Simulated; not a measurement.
Reactions of CH3ClFGaO, SMILES `C[O][Ga]([F])[Cl]`.

Computed with an electronic-structure code on PBE0-D4/def2-TZVP structures; ΔE is electronic, products minus reactants. CCSD(T)/CBS adds triple-zeta CCSD(T) − MP2 to the extrapolated MP2 energy (def2 sets, frozen cores). This one scheme is used for every species. DFT in def2-TZVPP. Open shells (•) are unrestricted, without spin–orbit coupling. For Br, Ga outer-core shells are correlated without core-valence functions, which leaves a few kJ/mol of doubt a bond. Scalar relativity is left out up to krypton. Each species was taken in one conformer, which may not be the lowest.

```
                                                                      reaction  r2SCAN-D4 (kcal/mol)  PBE-D4 (kcal/mol)
                         `C[O][Ga]([F])[Cl]` + H₂S → `C[O][Ga]([F])[SH]` + HCl                   4.4                3.3
                       `C[O][Ga]([F])[Cl]` + H₂S → `[F][Ga]([SH])[Cl]` + CH₃OH                 -10.3              -11.3
`C[O][Ga]([F])[Cl]` + `C[Si](C)(C)C` → `C[Si](C)(C)[CH2][Ga]([F])[Cl]` + CH₃OH                   6.3                4.1
                                  `C[O][Ga]([F])[Cl]` → `[F][GaH][Cl]` + `C=O`                  36.4               33.8
                        `C[O][Ga]([F])[Cl]` + H₂S → `C[O][Ga]([SH])[Cl]` + H–F                  -3.5               -5.2
                   `C[O][Ga]([F])[Cl]` + CH₃NH₂ → `C[NH][Ga]([F])[Cl]` + CH₃OH                   1.7                1.1
                                `C[O][Ga]([F])[Cl]` → `[F][Ga][Cl]`• + `C[O]`•                  84.0               83.9
                       `C[O][Ga]([F])[Cl]` + HBr → `[F][Ga]([Cl])[Br]` + CH₃OH                 -16.7              -16.8
    `C[O][Ga]([F])[Cl]` + `CO[SiH](F)S` → `CO[SiH](F)SC` + `[OH][Ga]([F])[Cl]`                 -12.1              -12.6
                 `C[O][Ga]([F])[Cl]` → `[CH2]` (triplet) + `[OH][Ga]([F])[Cl]`                  84.7               91.7
```

Problem. Give the CCSD(T)/CBS values in the same order. (An estimate is asked.)

Solution. Computed: 4.1, -9.7, 4.6, 35.8, -5.4, 0.3, 95.9, -16.2, -12.5, 89.6 kcal/mol.

Largest T1 diagnostic: 0.019, for `C[O]`•.

Wall-clock times of runs on species here (2 to 19 atoms): PBE-D4/def2-TZVPP single point (22 runs), 0.2 to 11 s each on 2 to 4 threads, plus one NVIDIA H100 GPU for 3 of the runs; PBE0-D4/def2-TZVP vibrational analysis (19 runs), 1.2 s to 2.7 min each on 2 to 4 threads, plus one NVIDIA H100 GPU for one of the runs. They ran on various AMD EPYC, Arm Neoverse and Intel Xeon processors (where recorded). Some hosts and some GPUs were shared, and the program was a development build.
